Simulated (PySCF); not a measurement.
A survey of ¹⁹F NMR shifts

Calculated, not measured (PySCF 2.14): NMR shieldings at PBE0/pcSseg-1/GIAO, geometry from GFN2-xTB. Single conformer, isolated molecule, equivalent nuclei averaged, no relativistic terms.

Shieldings were converted by a linear fit to measured shifts: ¹⁹F: δ = 146.13 − 0.903σ +14.6 on sp3 carbon (rms 6.0 ppm, 223 shifts, 7.0 ppm with the 5 outliers that the fit left out vs CFCl3, solution or neat liquid). Occasional misses reach two or three times the rms, and more in compound classes unlike the fitted ones.

(1) Give the ¹⁹F shifts of `CC/C(=C/C[SiH3])CCF`.

(2) Order these by ¹⁹F shift, lowest first.
A. COc1csc(C(F)(F)F)p1
B. CC[C@@](C)([SiH3])[C@@H]1C[C@@H]1F
C. C[C@@H]1C[SiH2][C@H]1F
D. F[C@H]1CC[SiH2]C1
E. Fc1ncsn1
F. C[SiH2][C@@H](C)/C(C#N)=C\F

## Answers

(1) 
```
           compound                environment  δ (ppm)
CC/C(=C/C[SiH3])CCF  fluorine on an sp3 carbon   -208.3
```

(2) B (-213.3 ppm, fluorine on an sp3 carbon), C (-192.4 ppm, fluorine on an sp3 carbon), D (-171.1 ppm, fluorine on an sp3 carbon), F (-99.7 ppm, vinylic fluorine), E (-89.2 ppm, aryl fluorine), A (-52.4 ppm, fluorine of a CF3 group).

Cost: 7 timed runs behind this (PBE0/pcSseg-1 NMR shielding; inputs of 7 to 24 atoms) took 7.1 s to 2.5 min of wall time each (median 32 s), on one thread of various AMD EPYC, Arm Neoverse and Intel Xeon processors (where recorded). Some hosts were shared with other jobs, which can slow a run.
